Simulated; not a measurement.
CH$_{5}$ClMoN$_{2}$, SMILES `[CH3][Mo](=[NH])(=[NH])[Cl]`, charge 0, multiplicity 1.

**Question.** Give a relaxed structure at PBE0-D4/def2-TZVP. (Best estimate.)

**Answer.** The program gave:
```xyz
10

C    -0.7573    0.0400   -1.3202
Mo    0.3527    0.3815    0.4301
N    -0.7184   -0.0912    1.6877
N     1.6575   -0.7296    0.3058
Cl    1.0565    2.5431    0.6414
H    -1.0935   -0.9917   -1.4193
H    -1.6286    0.7012   -1.2918
H    -0.1175    0.2932   -2.1710
H    -0.9705   -0.6451    2.4961
H     2.2192   -1.5015    0.6411
```
Point group Cs.
This is one stationary point; other conformers may exist.

Wall times of runs on this molecule (10 atoms): PBE0-D4/def2-TZVP relaxation, 16 s; PBE0-D4/def2-TZVP vibrational analysis, 87 s. They ran on 4 threads of Intel Xeon 6975P-C. The hosts were shared, and the program was a development build.
